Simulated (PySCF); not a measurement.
**[Ra(H2CO)]2+ at several levels of theory**

Computed with PySCF 2.14.0 (density fitting, no spin-orbit coupling) at the geometry relaxed with BP86:

```xyz
5
[Ra(H2CO)]2+ (singlet)
Ra    0.0000    0.0000   -0.2316
O     0.0000    0.0000    2.3735
C     0.0000    0.0000    3.6123
H     0.9605    0.0000    4.1853
H    -0.9605    0.0000    4.1853
```

```json
{"level": "BP86", "basis": "Ra CRENBL with ECP78, O def2-SVP, C def2-SVP, H def2-SVP", "state": "singlet", "HOMO (eV)": "-15.58", "gap (eV)": "3.85", "charge on Ra1 (e)": "1.81", "dipole about the centre of mass (D)": "2.86", "largest force component (eV/Å)": "0.00"}
{"level": "r2SCAN", "basis": "the same", "state": "singlet", "HOMO (eV)": "-15.74", "gap (eV)": "4.45", "charge on Ra1 (e)": "1.84", "dipole about the centre of mass (D)": "2.79", "largest force component (eV/Å)": "0.75"}
{"level": "revPBE", "basis": "the same", "state": "singlet", "HOMO (eV)": "-15.43", "gap (eV)": "3.86", "charge on Ra1 (e)": "1.81", "dipole about the centre of mass (D)": "2.79", "largest force component (eV/Å)": "0.14"}
{"level": "wB97X", "basis": "the same", "state": "singlet", "HOMO (eV)": "-19.47", "gap (eV)": "11.19", "charge on Ra1 (e)": "1.84", "dipole about the centre of mass (D)": "2.78", "largest force component (eV/Å)": "1.07"}
{"level": "HF", "basis": "the same", "state": "singlet", "HOMO (eV)": "-21.09", "gap (eV)": "13.07", "charge on Ra1 (e)": "1.89", "dipole about the centre of mass (D)": "3.07", "largest force component (eV/Å)": "2.65"}
{"level": "BP86", "basis": "Ra CRENBL with ECP78, O def2-TZVP, C def2-TZVP, H def2-TZVP", "state": "singlet", "HOMO (eV)": "-15.68", "gap (eV)": "3.87", "charge on Ra1 (e)": "1.88", "dipole about the centre of mass (D)": "2.88", "largest force component (eV/Å)": "0.35"}
```

Charges are Mulliken's, which hang on the basis. The relaxation used the grid (50, 194), these runs (75, 302) or, all-electron (x2c bases, spin-free X2C Hamiltonian), (99, 590).

**Question.** What does BP86 with Ra cc-pVDZ-X2C, O x2c-SVPall, C x2c-SVPall, H x2c-SVPall give here?

**Answer.** state singlet, HOMO (eV) -15.58, gap (eV) 3.83, charge on Ra1 (e) 1.78, dipole about the centre of mass (D) 2.77, largest force component (eV/Å) 0.08. Time: 21 s on 2 threads of Intel(R) Xeon(R) Platinum 8488C (Sapphire Rapids) (shared host), from free ions and atoms.

In the first row's basis the gap widens with exact exchange: 3.8 to 4.4 eV for BP86, revPBE, r2SCAN (none); 11.2 to 13.1 eV for wB97X, Hartree–Fock (rising or full at long range).
